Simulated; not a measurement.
Reactions of CH7GeN, SMILES `N[CH2][GeH3]`.

Calculated with an electronic-structure code (gas phase, PBE0-D4/def2-TZVP geometries, no zero-point term in ΔE). CBS: MP2 limit from def2 TZ/QZ plus the TZ coupled-cluster correction, frozen cores. This one scheme is used for every species, atoms too. Open shells (•) are unrestricted, without spin–orbit coupling. Spin–orbit coupling would lower the free atoms: a little for C; clearly for Ge. Bonds to Ge are less sure, by a few kJ/mol each and by 10 to 20 or more in all where they break to atoms, as the def2 sets lack core-valence functions. Scalar relativity is left out up to krypton. Each species was taken in one conformer, which may not be the lowest.

```
                                                            reaction  HF/CBS(def2) (kJ/mol)  CCSD(T)/CBS(def2) (kJ/mol)
                         `N[CH2][GeH3]` + H₂S → `S[CH2][GeH3]` + NH₃                    -28                         -38
  `N[CH2][GeH3]` + `NC1=C[SiH2]1` → `[GeH3][NH]C1=C[SiH2]1` + CH₃NH₂                    -42                         -33
                             `N[CH2][GeH3]` + `CCS` → `CCSCN` + GeH₄                     11                           9
                           `N[CH2][GeH3]` + `N=CO` → `N=COCN` + GeH₄                     41                          54
                               `N[CH2][GeH3]` → C• + Ge• + 7 H• + N•                   2265                        3187
`N[CH2][GeH3]` + `[Cl][GeH2][Cl]` → `[Cl][GeH]([Cl])[GeH3]` + CH₃NH₂                    -56                         -59
                  `N[CH2][GeH3]` → `[CH2]` (triplet) + `[NH2][GeH3]`                    221                         375
          `N[CH2][GeH3]` + `C[SiH2]N` → `C[SiH2][NH][GeH3]` + CH₃NH₂                    -45                         -33
`N[CH2][GeH3]` + `N[SiH2][SiH3]` → `[SiH3][SiH2][NH][GeH3]` + CH₃NH₂                    -44                         -32
             `N[CH2][GeH3]` + `N[SiH3]` → `[SiH3]N[CH2][GeH3]` + NH₃                      4                          -4
```

Largest T1 diagnostic: 0.014, for `N=CO`.

Wall-clock times of runs on species here (3 to 14 atoms): PBE0-D4/def2-TZVP relaxation (22 runs), 0.6 to 52 s each; PBE0-D4/def2-TZVP vibrational analysis (19 runs), 1.9 s to 4 min each. They ran on 2 to 4 threads of various AMD EPYC, Arm Neoverse and Intel Xeon processors (where recorded). Some hosts were shared, so the times are rough. The program was a development build.
